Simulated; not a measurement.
`COB(N)N` + `CBCS` → `CBCSC` + `NB(N)O`  (substitution at a C–O bond)

Computed with an electronic-structure code on PBE0-D4/def2-TZVP structures; ΔE is electronic, products minus reactants. CCSD(T)/CBS adds triple-zeta CCSD(T) − MP2 to the extrapolated MP2 energy (def2 sets, frozen cores). Functionals use def2-TZVPP. B3LYP here is the variant with VWN-RPA as its local correlation; programs differ in this. HSE06 is defined as in plane-wave codes. Each species was taken in one conformer, which may not be the lowest. Close contacts that the SMILES don't draw, and that count in the energies: S···B 2.15 Å in `CBCS`.

(1) Is it downhill or uphill in electronic energy at CCSD(T)/CBS, and by how much? (Best estimate.)

(2) What do these levels give: BLYP-D4, B97M-V, B3LYP-D4, HSE06-D4, CAM-B3LYP-D4, ωB97M-V, PBE-QIDH, r2SCAN, PBE0, LC-ωPBE, CCSD(T)/def2-SVP, MP2/CBS(def2)? (Best estimate.)

Largest T1 diagnostic among the species: 0.011.

Answers

(1) The calculation gave: Downhill: ΔE = -34.6 kJ/mol.

(2) The program gave: BLYP-D4 -28.6, B97M-V -31.4, B3LYP-D4 -32.4, HSE06-D4 -28.2, CAM-B3LYP-D4 -33.7, ωB97M-V -32.0, PBE-QIDH -30.7, r2SCAN -27.9, PBE0 -29.1, LC-ωPBE -33.9, CCSD(T)/def2-SVP -11.2, MP2/CBS(def2) -37.0 kJ/mol.

From PBE to PBE0 (25 % exact exchange), in def2-TZVPP and without D4, ΔE moves by −5.1 kJ/mol. In def2-TZVPP, CCSD(T) changes the Hartree–Fock value by +23.3 kJ/mol (the triples alone add +4.6 kJ/mol) and MP2 changes it by +20.9 kJ/mol. Leaving LDA and LC-ωPBE aside and taking each functional with its dispersion term where it has one, the values, not all of them listed here, spread over 15.1 kJ/mol, from BHLYP-D4 to PBE-D4. LDA lies +10.8 kJ/mol from PBE without D4.

Wall-clock times of runs on species here (9 to 14 atoms): BLYP-D4/def2-TZVPP single point (4 runs), 1.8 to 4.5 s each; BHLYP-D4/def2-TZVPP single point (4 runs), 2 to 6 s each; B97M-V/def2-TZVPP single point (4 runs), 7.5 to 17 s each; CCSD(T)/def2-TZVPP single point (4 runs), 74 s to 9.5 min each. They ran on 2 to 4 threads of Arm Neoverse V1 or Arm Neoverse V2 (where recorded). Some hosts were shared, so the times are rough. The program was a development build.
